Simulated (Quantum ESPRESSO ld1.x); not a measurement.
All-electron atom: the boron ion B4+ in 1s1. All-electron calculation, scalar-relativistic Kohn-Sham, exchange-only LDA, spin-polarised, spherical densities, point nucleus; open shells are filled with parallel spins first. Program: ld1.x of Quantum ESPRESSO 7.5.

Normalised radial functions P(r) = r R(r), r in bohr:

r         1s up  1s down
0.01371  0.2847   0.2665
0.01716  0.3501   0.3277
0.02164  0.4316   0.4041
0.02728  0.5291   0.4954
0.03441  0.6437   0.6030
0.04339  0.7760   0.7273
0.05472  0.9245   0.8672
0.06901  1.0852   1.0193
0.08704  1.2504   1.1768
0.1098   1.4073   1.3287
0.1384   1.5378   1.4589
0.1732   1.6175   1.5452
0.2184   1.6286   1.5724
0.2754   1.5474   1.5174
0.3473   1.3669   1.3708
0.438    1.1018   1.1405
0.5524   0.7916   0.8560
0.6967   0.4921   0.5643
0.8786   0.2551   0.3159
1.108    0.1053   0.1440

1s up: eigenvalue -304.21 eV, 0 radial nodes, <r> = 0.304 bohr, 90 % of the charge inside 0.540 bohr. 1s down (empty): eigenvalue -257.27 eV, 0 radial nodes, <r> = 0.326 bohr, 90 % of the charge inside 0.584 bohr.

Timing: the calculation behind this took 0.63 s of wall time on one thread (processor not recorded).
